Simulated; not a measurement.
## A barrier at the coupled-cluster level

Start structure (C$_{2}$H$_{7}$BO, singlet), relaxed at PBE0-D4/def2-TZVP:

B1  (-0.233, -0.094, 1.057)
C2  (1.249, -0.364, 0.628)
O3  (-1.238, 0.244, 0.221)
C4  (-1.060, 0.393, -1.174)
H5  (-0.322, 1.168, -1.401)
H6  (-0.561, -0.175, 2.210)
H7  (1.906, 0.345, 1.145)
H8  (1.461, -0.307, -0.441)
H9  (1.559, -1.352, 0.988)
H10  (-0.741, -0.545, -1.636)
H11  (-2.020, 0.686, -1.599)
(Å)

The step: C₂H₇BO ([CH3][BH][O][CH3]) → CH₃BO ([BH]1[CH2][O]1) + CH₄; bonds formed: B1–C4, C2–H5; bonds broken: B1–C2, C4–H5. Basis: def2-TZVPP and def2-QZVPP; cores frozen in the correlated methods. Extrapolation: Hartree–Fock as exp(−7.88 √X), correlation as X^−2.97. Energies below are by CCSD(T) at an estimated basis limit (MP2 extrapolated from triple and quadruple zeta, plus CCSD(T) − MP2 in triple zeta).

What are the electronic barrier and the energy of the step, from the start structure to the end structure? (To be estimated.)

Computed: Barrier 298.7 kJ/mol; step energy 151.5 kJ/mol (uphill); reverse barrier, their difference, 147.2 kJ/mol. Barrier and step energy count from the start structure, the reverse barrier from the end structure.

The saddle point: One imaginary mode of 1083i cm⁻¹.
```csv
pair,start (Å),saddle (Å),end (Å)
B1–C4,2.43,1.60,1.51
C2–H5,2.99,1.38,1.09
B1–C2,1.57,1.77,3.42
C4–H5,1.09,1.69,3.32
```

Zero-point energy (harmonic, PBE0-D4): ZPE is 241.5 kJ/mol at the start and 232.7 kJ/mol at the saddle, so the barrier goes from 298.7 to 289.9 kJ/mol.

The T1 diagnostic stays at or below 0.015.

Labels in which every atom is bracketed show which atoms are joined, not bond orders.

For scale, one of the runs: CCSD(T)/def2-TZVPP, 222 basis functions, launched by `dft run in.yaml --threads 4 --pin off --events-out ev --progress --plain --max-ram 9574MiB`. Time: 65 s of wall clock on 4 CPU threads of an Arm Neoverse V1; the host was shared. Peak host memory: 3.7 GiB.
